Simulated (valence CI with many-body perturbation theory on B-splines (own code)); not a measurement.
## E1 line list for Rg79+

Method: valence CI with perturbative core correlation (CI+MBPT): four valence electrons over a frozen Dirac-Fock core [Ar] 3d10, radial functions for each j: 11 s, 11 p, 10 d, 8 f, 5 g, 2 h, with the one-electron correlation potential Σ1, the two-electron term Σ2, the three-electron term Σ3, Breit, model QED; selected CI, second order for the rest, scaled by the run's own slope (own B-spline code, finite nucleus).

No measured spectrum was set against this ion. As an estimate, large intervals hold to a few tenths of a per cent, small ones and those within an open d or f shell to about a per cent. Among the levels kept, up to 620 cm⁻¹ of a level comes from second order outside the variational space, and about a tenth of that is noise between levels of different J, which matters for small intervals. The start configuration was taken from a lighter ion of the sequence.

Lines 151 to 200 of 557 in falling wavelength, among levels below 24172 × 10³ cm⁻¹, chosen from the strongest by gf and those to the six lowest levels. Wavelengths and rates use the calculated energies. Electric multipoles are in the length gauge with retardation, E1 and E2 with the static RPA response of the core. Weak lines are less certain than strong ones. Lines between different terms over intervals too small for the method are left out, as are lines whose strength nearly cancels. The highest levels of a list are the least certain.

Levels are named by their leading jj configuration (3d3/2^4 stands for four electrons in 3d with j = 3/2), which in mixed levels can hold well under half, so a name can repeat and another be missing. Letters in brackets count levels of one name in rising energy.

```tsv
λ vac (nm)	Upper	Lower	A (s⁻¹)	S (a.u.) with core polarisation	S without
2.772	(4s 4p1/2 4d3/2 4d5/2) J=4 [b]	(4s 4p1/2 4p3/2 4d3/2) J=3 [b]	2.84e+11	2.68e-02	2.78e-02
2.770	(4s 4p1/2 4p3/2 4d5/2) J=2 [b]	(4s 4p1/2 4p3/2^2) J=2 [b]	7.54e+11	3.95e-02	4.10e-02
2.764	(4s 4p1/2 4p3/2 4d5/2) J=2 [b]	(4s 4p1/2 4p3/2^2) J=1 [a]	2.21e+11	1.15e-02	1.19e-02
2.761	(4p1/2^2 4d3/2 4d5/2) J=3	(4p1/2^2 4p3/2 4d3/2) J=3	4.38e+11	3.19e-02	3.31e-02
2.754	(4p1/2^2 4d3/2 4d5/2) J=4	(4p1/2^2 4p3/2 4d3/2) J=3	2.53e+11	2.34e-02	2.43e-02
2.748	(4s 4p1/2 4d5/2^2) J=4 [b]	(4s 4p1/2 4p3/2 4d5/2) J=3 [d]	2.99e+12	2.76e-01	2.86e-01
2.748	(4s 4p1/2 4d5/2^2) J=3 [b]	(4s 4p1/2 4p3/2 4d5/2) J=2 [d]	3.16e+12	2.26e-01	2.35e-01
2.748	(4s 4p1/2 4d5/2^2) J=1 [a]	(4s 4p1/2 4p3/2 4d5/2) J=2 [d]	6.10e+11	1.87e-02	1.94e-02
2.744	(4s 4p1/2 4d3/2 4d5/2) J=2 [d]	(4s 4p1/2 4p3/2 4d3/2) J=2 [d]	5.38e+11	2.74e-02	2.85e-02
2.743	(4s 4p1/2 4d3/2 4d5/2) J=3 [b]	(4s 4p1/2 4p3/2 4d3/2) J=3 [b]	1.70e+11	1.21e-02	1.26e-02
2.742	(4s 4p1/2 4d5/2^2) J=5	(4s 4p1/2 4p3/2 4d5/2) J=4 [c]	1.75e+12	1.96e-01	2.03e-01
2.738	(4s 4p1/2 4d5/2^2) J=2 [b]	(4s 4p1/2 4p3/2 4d5/2) J=3 [d]	5.12e+11	2.60e-02	2.69e-02
2.731	(4s 4p1/2 4d5/2^2) J=3 [b]	(4s 4p1/2 4p3/2 4d5/2) J=3 [d]	3.90e+11	2.74e-02	2.85e-02
2.728	(4s 4p1/2 4d5/2^2) J=2 [b]	(4s 4p1/2 4p3/2 4d5/2) J=2 [c]	8.31e+11	4.16e-02	4.32e-02
2.728	(4s^2 4d3/2 4d5/2) J=3	(4s^2 4p3/2 4d3/2) J=3	5.83e+11	4.09e-02	4.24e-02
2.728	(4s 4p1/2 4d5/2^2) J=4 [a]	(4s 4p1/2 4p3/2 4d5/2) J=3 [b]	7.52e+11	6.78e-02	7.04e-02
2.724	(4s 4p1/2 4p3/2 4d5/2) J=1 [b]	(4s 4p1/2 4p3/2^2) J=1 [b]	4.19e+11	1.26e-02	1.30e-02
2.721	(4s^2 4d5/2^2) J=2	(4s^2 4p3/2 4d5/2) J=1	1.41e+12	7.01e-02	7.28e-02
2.720	(4s 4p1/2 4d5/2^2) J=3 [b]	(4s 4p1/2 4p3/2 4d5/2) J=2 [c]	1.78e+11	1.24e-02	1.29e-02
2.714	(4s 4p1/2 4d5/2^2) J=2 [b]	(4s 4p1/2 4p3/2 4d5/2) J=1 [c]	4.89e+11	2.41e-02	2.50e-02
2.714	(4s 4p1/2 4d3/2 4d5/2) J=3 [b]	(4s 4p1/2 4p3/2 4d3/2) J=2 [b]	4.46e+11	3.08e-02	3.20e-02
2.713	(4p1/2^2 4d3/2 4d5/2) J=2	(4p1/2^2 4p3/2 4d3/2) J=1	4.31e+11	2.12e-02	2.20e-02
2.709	(4s 4p1/2 4d5/2^2) J=1 [a]	(4s 4p1/2 4p3/2 4d5/2) J=0	7.75e+11	2.28e-02	2.37e-02
2.707	(4s 4p1/2 4d3/2 4d5/2) J=5	(4s 4p1/2 4p3/2 4d3/2) J=4	2.37e+11	2.55e-02	2.65e-02
2.707	(4s^2 4d5/2^2) J=4	(4s^2 4p3/2 4d5/2) J=3	3.85e+12	3.39e-01	3.52e-01
2.706	(4s 4p1/2 4d5/2^2) J=1 [a]	(4s 4p1/2 4p3/2 4d5/2) J=1 [c]	1.29e+12	3.78e-02	3.93e-02
2.705	(4p1/2^2 4p3/2 4d5/2) J=2	(4p1/2^2 4p3/2^2) J=2	1.19e+12	5.80e-02	6.01e-02
2.700	(4s 4p1/2 4d3/2 4d5/2) J=3 [a]	(4s 4p1/2 4p3/2 4d3/2) J=3 [a]	5.55e+11	3.78e-02	3.92e-02
2.698	(4s 4p1/2 4p3/2 4d5/2) J=1 [a]	(4s 4p1/2 4p3/2^2) J=0	7.39e+11	2.15e-02	2.23e-02
2.696	(4s 4p1/2^2 4d5/2) J=2	(4s 4p1/2^2 4p3/2) J=1	1.72e+12	8.32e-02	8.64e-02
2.694	(4s 4p1/2 4d3/2 4d5/2) J=1 [b]	(4s 4p1/2 4p3/2 4d3/2) J=1 [b]	9.58e+11	2.77e-02	2.88e-02
2.692	(4s 4p1/2 4d5/2^2) J=2 [a]	(4s 4p1/2 4p3/2 4d5/2) J=1 [a]	7.05e+11	3.39e-02	3.52e-02
2.691	(4s 4p1/2 4d5/2^2) J=3 [a]	(4s 4p1/2 4p3/2 4d5/2) J=4 [c]	3.16e+11	2.13e-02	2.21e-02
2.690	(4s 4p1/2 4p3/2 4f5/2) J=3 [b]	(4s 4p1/2 4p3/2 4d3/2) J=3 [b]	3.76e+11	2.53e-02	2.62e-02
2.686	(4p1/2^2 4d3/2 4d5/2) J=3	(4p1/2^2 4p3/2 4d3/2) J=2	6.08e+11	4.07e-02	4.22e-02
2.685	(4s 4p1/2 4d3/2 4d5/2) J=4 [a]	(4s 4p1/2 4p3/2 4d3/2) J=3 [a]	3.28e+11	2.82e-02	2.93e-02
2.684	(4s 4p1/2 4p3/2 4f5/2) J=2 [b]	(4s 4p1/2 4p3/2 4d3/2) J=2 [c]	5.90e+11	2.82e-02	2.92e-02
2.684	(4s 4p1/2 4d5/2^2) J=4 [a]	(4s 4p1/2 4p3/2 4d5/2) J=3 [a]	2.30e+12	1.98e-01	2.05e-01
2.684	(4s^2 4p3/2 4d5/2) J=2	(4s^2 4p3/2^2) J=2	1.46e+12	6.98e-02	7.25e-02
2.682	(4s^2 4d5/2^2) J=2	(4s^2 4p3/2 4d5/2) J=3	5.53e+11	2.63e-02	2.74e-02
2.680	(4s 4p1/2 4d3/2 4d5/2) J=1 [c]	(4s 4p1/2 4p3/2 4d3/2) J=1 [d]	1.25e+12	3.56e-02	3.70e-02
2.679	(4s 4p1/2 4d5/2^2) J=5	(4s 4p1/2 4p3/2 4d5/2) J=4 [b]	1.39e+12	1.45e-01	1.51e-01
2.677	(4s^2 4p1/2 4f5/2) J=2	(4s^2 4p1/2 4d3/2) J=1	1.13e+12	5.36e-02	5.56e-02
2.676	(4s 4p1/2 4d5/2^2) J=0	(4s 4p1/2 4p3/2 4d5/2) J=1 [b]	2.42e+12	2.28e-02	2.37e-02
2.675	(4s 4p1/2 4d3/2 4d5/2) J=0	(4s 4p1/2 4p3/2 4d3/2) J=1 [b]	1.19e+12	1.13e-02	1.17e-02
2.674	(4s 4p1/2 4d3/2 4d5/2) J=2 [b]	(4s 4p1/2 4p3/2 4d3/2) J=2 [b]	1.18e+12	5.56e-02	5.77e-02
2.671	(4s 4p1/2 4d3/2 4d5/2) J=3 [a]	(4s 4p1/2 4p3/2 4d3/2) J=2 [a]	4.49e+11	2.96e-02	3.07e-02
2.670	(4s 4p1/2 4d3/2 4d5/2) J=4 [b]	(4s 4p1/2 4p3/2 4d3/2) J=4	3.22e+11	2.72e-02	2.82e-02
2.666	(4s 4p1/2 4d5/2^2) J=1 [b]	(4s 4p1/2 4p3/2 4d5/2) J=2 [c]	2.20e+12	6.17e-02	6.41e-02
2.666	(4s^2 4p1/2 4d5/2) J=2	(4s^2 4p1/2 4p3/2) J=2	2.78e+11	1.30e-02	1.35e-02
```

The calculation behind this took 2.2 min on one thread of AMD EPYC 7R43 (Zen 3). The host was shared, so the time is rough.
